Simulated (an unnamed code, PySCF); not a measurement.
Ga(Cl)(SiH3)2 (H6ClGaSi2), singlet, geometry from GFN2-xTB (such geometries of metal compounds can be far from the true shape). Base run: CASSCF(2,2)/STO-3G (PySCF).

The PySCF input:
```python
from pyscf import gto, scf, mcscf
import numpy

mol = gto.M(
    atom='''
Ga   -0.038151   -0.005469    0.011579
Cl    2.014347    0.048458   -0.562137
Si   -0.436398   -1.395016    1.987433
H    -1.185466   -2.626131    1.651926
H    -1.245576   -0.685641    3.001821
H     0.815349   -1.813496    2.646215
Si   -1.434208    1.357913   -1.466017
H    -2.788687    1.566362   -0.914125
H    -1.613781    0.727233   -2.791594
H    -0.854572    2.696870   -1.696666
''',
    basis='sto-3g',
    charge=0,
    spin=0,
    verbose=4,
)

mf = scf.RHF(mol)
mf.kernel()
mc = mcscf.CASSCF(mf, 2, 2)
mc.fix_spin_(ss=0.0)
mc.kernel()
occ = numpy.linalg.eigvalsh(mc.fcisolver.make_rdm1(mc.ci, mc.ncas, mc.nelecas))[::-1]
ss = mc.fcisolver.spin_square(mc.ci, mc.ncas, mc.nelecas)[0]
print('natural occupations', occ.round(4), ' <S^2>', round(ss, 4))
```

Programs used: unnamed code, PySCF; a row that names a program was run with it.

Each row names what was changed in the base input (with any setting that the change needs).

```json
[
 {"change": "base", "ΔE vs base (kcal/mol)": "0.000", "natural occupations": "1.00 1.00", "<S^2> of the state": "0.00", "outcome": "converged"},
 {"change": "correction = SC-NEVPT2", "ΔE vs base (kcal/mol)": "___", "natural occupations": "1.00 1.00", "<S^2> of the state": "0.00", "outcome": "converged"},
 {"change": "conv_tol = 1e-5", "ΔE vs base (kcal/mol)": "0.232", "natural occupations": "1.00 1.00", "<S^2> of the state": "0.00", "outcome": "converged"},
 {"change": "fix_spin_ = off", "ΔE vs base (kcal/mol)": "-3.75", "natural occupations": "1.00 1.00", "<S^2> of the state": "2.00", "outcome": "converged"},
 {"change": "code = unnamed; correction = SC-NEVPT2, all electrons", "ΔE vs base (kcal/mol)": "-18.31", "natural occupations": "-", "<S^2> of the state": "-", "outcome": "converged"},
 {"change": "solver = newton", "ΔE vs base (kcal/mol)": "0.000", "natural occupations": "1.00 1.00", "<S^2> of the state": "0.00", "outcome": "converged"},
 {"change": "active space = 4 electrons, 5 orbitals", "ΔE vs base (kcal/mol)": "-6.49", "natural occupations": "1.98 1.00 1.00 0.02 0.00", "<S^2> of the state": "0.00", "outcome": "converged"},
 {"change": "start = MP2 natural orbitals", "ΔE vs base (kcal/mol)": "0.000", "natural occupations": "1.00 1.00", "<S^2> of the state": "0.00", "outcome": "converged"},
 {"change": "active space = 6 electrons, 5 orbitals", "ΔE vs base (kcal/mol)": "-", "natural occupations": "-", "<S^2> of the state": "-", "outcome": "not converged"},
 {"change": "active space = 6 electrons, 4 orbitals", "ΔE vs base (kcal/mol)": "-", "natural occupations": "-", "<S^2> of the state": "-", "outcome": "not converged"},
 {"change": "orbitals = fixed (CASCI); correction = SC-NEVPT2", "ΔE vs base (kcal/mol)": "___", "natural occupations": "___", "<S^2> of the state": "0.00", "outcome": "converged"}
]
```

### Question
What belongs in the gaps?

### Answer

- correction = SC-NEVPT2, ΔE vs base (kcal/mol): -71.7
- orbitals = fixed (CASCI); correction = SC-NEVPT2, ΔE vs base (kcal/mol): -14.33
- orbitals = fixed (CASCI); correction = SC-NEVPT2, natural occupations: 2.00 0.00

In this minimal basis the base run ended on an open-shell singlet (occupations 1.00 1.00), not the closed shell expected for this molecule, and every ΔE is measured from that state; without the spin constraint the run ends on a triplet. The CASCI row keeps the RHF orbitals and stays closed-shell, so the two NEVPT2 values asked for belong to different electronic states. Active orbitals are taken around the Fermi level unless the row says otherwise; CASSCF can end in different local minima, and two programs can end on different orbitals. State-averaged rows give the lowest state.
